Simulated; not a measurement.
Reactions of CH$_{6}$BNS (`BSCN`).

Isolated molecules relaxed with PBE0-D4/def2-TZVP; ΔE leaves out vibrations. CCSD(T)/CBS is the MP2 limit (def2-TZVPP, def2-QZVPP) plus CCSD(T) − MP2 in def2-TZVPP, frozen cores. This one scheme is used for every species. Functionals use def2-TZVPP. B3LYP here is the variant with VWN-RPA as its local correlation; programs differ in this. For Ge outer-core shells are correlated without core-valence functions, which leaves a few kJ/mol of doubt a bond. Scalar relativity is left out up to krypton. Each species was taken in one conformer, which may not be the lowest.

```
                                              reaction  CCSD/CBS(def2) (kcal/mol)  PBE-D4 (kcal/mol)  PBE0-D4 (kcal/mol)  B3LYP-D4 (kcal/mol)  CCSD(T)/CBS(def2) (kcal/mol)
               `BSCN` + `COB(F)S` → `BOB(F)S` + `CSCN`                      -16.9              -15.0               -15.5                -16.4                         -16.7
`BSCN` + `C=[CH][AlH][F]` → `B[C](=C)[AlH][F]` + `NCS`                       20.7               22.9                22.0                 21.4                          21.3
         `BSCN` + `C=C[SiH2]N` → `BN[SiH2]C=C` + `NCS`                       -9.0               -6.7                -7.3                 -8.5                          -8.5
                       `BSCN` + `BNC` → `CNBCN` + `BS`                       -7.6               -6.5                -7.2                 -6.7                          -7.1
               `BSCN` + `NB(O)Cl` → `BOB(N)Cl` + `NCS`                       -3.9               -0.2                -1.2                 -3.6                          -3.0
           `BSCN` + `CN[SiH2]N` → `BN[SiH2]NC` + `NCS`                       -8.6               -6.8                -7.3                 -8.6                          -8.2
                       `BSCN` + `CCS` → `CCSCN` + `BS`                       -2.2               -2.3                -2.3                 -2.2                          -2.4
`BSCN` + `[SiH3][SiH2]Cl` → `B[SiH]([SiH3])Cl` + `NCS`                       28.6               29.0                28.9                 29.3                          29.2
 `BSCN` + `C[SiH2][GeH3]` → `B[SiH2]C` + `NC[S][GeH3]`                       22.1               24.9                23.8                 23.2                          22.8
             `BSCN` + `C[SiH2]O` → `BO[SiH2]C` + `NCS`                       -9.1               -5.7                -6.7                 -9.0                          -8.1
```

Largest T1 diagnostic: 0.015, for `BS`.

Wall times of runs on species here (5 to 14 atoms): PBE-D4/def2-TZVPP single point (25 runs), 0.66 to 6 s each on 2 to 4 threads; PBE0-D4/def2-TZVPP single point (25 runs), 0.55 to 6.5 s each on 2 to 4 threads; CCSD(T)/def2-QZVPP single point (3 runs), 12 to 20 s each on 2 threads, plus one NVIDIA H100 GPU for 2 of the runs; MP2/def2-QZVPP single point (22 runs), 4.6 to 51 s each on 2 to 4 threads; CCSD(T)/def2-TZVPP single point (25 runs), 1.5 s to 7.8 min each on 2 to 4 threads, plus one NVIDIA H100 GPU for one of the runs; PBE0-D4/def2-TZVP vibrational analysis (21 runs), 8 s to 5.3 min each on 2 to 4 threads. They ran on various AMD EPYC, Arm Neoverse and Intel Xeon processors (where recorded). Some hosts and some GPUs were shared, and the program was a development build.
